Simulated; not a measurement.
System: CdBr, charge 0, multiplicity 2. 
Structure (B3LYP-D3(BJ)/def2-TZVP minimum search):
```
Cd
Br 1 2.5492
```
Charge 0, spin multiplicity 2.

Wanted: vertical electron affinity (to the singlet state of charge -1; a negative value means that the extra electron is unbound and the number depends on the basis; each state is the SCF solution reached for its spin), in eV. Conventions: valence correlation only, UHF/UKS for unpaired electrons, spin-orbit terms neglected. The frozen core is the preceding noble-gas configuration, with the filled d and f shells of earlier blocks. Past Kr the def2 sets carry scalar-relativistic core potentials. Anions need diffuse functions: plain sets have none, and the def2-D sets add few, on some elements no p functions. CBS marks a two-point X^-3 extrapolation of the correlation energy; Hartree-Fock from the larger set.

```json
[
 {"level": "SVWN5/def2-TZVPD", "program": "unnamed code", "vertical electron affinity (eV)": "(withheld)"},
 {"level": "PBE/def2-TZVPD", "program": "unnamed code", "vertical electron affinity (eV)": "2.17"},
 {"level": "PBE0/def2-TZVPD", "program": "unnamed code", "vertical electron affinity (eV)": "2.10"},
 {"level": "CAM-B3LYP/def2-TZVPD", "program": "unnamed code", "vertical electron affinity (eV)": "(withheld)"},
 {"level": "wB97M-V/def2-TZVPD", "program": "unnamed code", "vertical electron affinity (eV)": "2.17"},
 {"level": "wB97X/def2-TZVPD", "program": "unnamed code", "vertical electron affinity (eV)": "2.35"},
 {"level": "CCSD/def2-SVPD", "program": "unnamed code", "vertical electron affinity (eV)": "(withheld)"},
 {"level": "CCSD/CBS(def2-TZVPPD,def2-QZVPPD)", "program": "unnamed code", "vertical electron affinity (eV)": "2.20"},
 {"level": "CCSD(T)/CBS(def2-TZVPPD,def2-QZVPPD)", "program": "unnamed code", "vertical electron affinity (eV)": "2.30"}
]
```

**Question.** Fill in the missing entries.

**Answer.** 
- SVWN5/def2-TZVPD, vertical electron affinity (eV): 2.45
- CAM-B3LYP/def2-TZVPD, vertical electron affinity (eV): 2.24
- CCSD/def2-SVPD, vertical electron affinity (eV): 1.96
